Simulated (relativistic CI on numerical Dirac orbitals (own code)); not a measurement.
Radial Dirac CI calculation of Es7+: levels, rates and radial parameters.

Command:

```sh
python run_levels.py task.json out
```

Input:

```
atom Es  Z=99  charge=7  electrons=92
nucleus A=252  rms_radius_fm=5.8505
hamiltonian dirac-coulomb  breit=on  qed=on  c_scale=1
orbitals kli  potential=per-configuration
slater_scale 1
correlation none
mixing on
configurations
  [Rn] 5f6
  [Xe] 4f14 5d10 5f8 6s2 6p4
  [Xe] 4f14 5d10 5f7 6s2 6p5
  [Rn] 5f5 6d
end
```

Hardware: one thread of Neoverse-V1, on a shared host. Rates were computed among at most 60 levels.

Q: How large is the problem, and how long does it take?

A: 8310 determinants at the lowest M give 8310 levels; 39 SCF iterations in all; about 22 s of CPU and 0.38 GiB at the peak.
